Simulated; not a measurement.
Values are calculated unless marked as measured or tabulated.
All-electron atom: Cf in [Rn] 5f8 6d1 7s2 7p1 (not the ground configuration).

Level of theory: scalar-relativistic Kohn-Sham, LDA (Slater exchange, Perdew-Wang correlation), spin-polarised, spherical densities, finite nucleus; open shells are filled with parallel spins first (spin-orbit coupling, left out, can overturn this in heavy ions); Fermi nuclear charge, rms radius 5.84 fm (estimated from 0.836 A^(1/3) + 0.57 fm) (a radial shooting solver on a logarithmic mesh with Libxc functionals).

Energy parts (hartree):
total: -32896.7446
kinetic: 39751.2349
electron-nucleus: -84232.1837
Hartree: 12097.8516
exchange-correlation: -513.6473

Orbitals (lengths in bohr, moments of r in powers of bohr; r(max) is where P^2 peaks):
orbital  occ.  eigenvalue (hartree)    r(max)      <r^2>
1s up       1             -4975.895  0.007219  0.0002182
1s down     1             -4975.894  0.007219  0.0002182
2s up       1             -954.1345   0.04373   0.003231
2s down     1             -954.1319   0.04373   0.003231
2p up       3             -774.5509   0.03807   0.002993
2p down     3             -774.5484   0.03807   0.002993
3s up       1             -246.0913    0.1243    0.02072
3s down     1             -246.0608    0.1243    0.02072
3p up       3             -196.9617    0.1287    0.02280
3p down     3             -196.9298    0.1287    0.02280
3d up       5             -158.2720    0.1055    0.01909
3d down     5             -158.2457    0.1055    0.01909
4s up       1             -65.27721    0.2758    0.09432
4s down     1             -65.25432    0.2759    0.09432
4p up       3             -49.26184    0.2979     0.1121
4p down     3             -49.24048    0.2980     0.1120
4d up       5             -34.54701    0.3004     0.1213
4d down     5             -34.52342    0.3004     0.1212
4f up       7             -19.47068    0.2574     0.1159
4f down     7             -19.43823    0.2574     0.1158
5s up       1             -15.30093    0.5634     0.3880
5s down     1             -15.20382    0.5627     0.3865
5p up       3             -10.18269    0.6295     0.4983
5p down     3             -10.06372    0.6284     0.4963
5d up       5              -5.18601    0.7034     0.6727
5d down     5              -5.05076    0.7017     0.6707
6s up       1              -2.49123     1.173      1.808
6s down     1              -2.36897     1.176      1.834
6p up       3              -1.23432     1.407      2.802
6p down     3              -1.13945     1.417      2.882
5f up       7              -0.61796    0.8590      1.436
5f down     1              -0.48470    0.8581      1.503
7s up       1              -0.26140     2.905      12.74
7s down     1              -0.22460     2.966      13.53
6d up       1              -0.19769     2.001      7.813
6d down     0              -0.14631     2.060      8.777
7p up       1              -0.08687     4.131      27.77
7p down     0              -0.06351     4.325      32.26

The highest occupied level is 7p up at -2.364 eV. The configuration is held as typed, so some empty levels lie below it. Spin moment in Bohr magnetons: 8. The electron density at the nucleus is 1.144e+07 e/bohr^3 (large components only).

Time and hardware: the run behind this took 0.4 s (wall time) on one thread (processor not recorded).
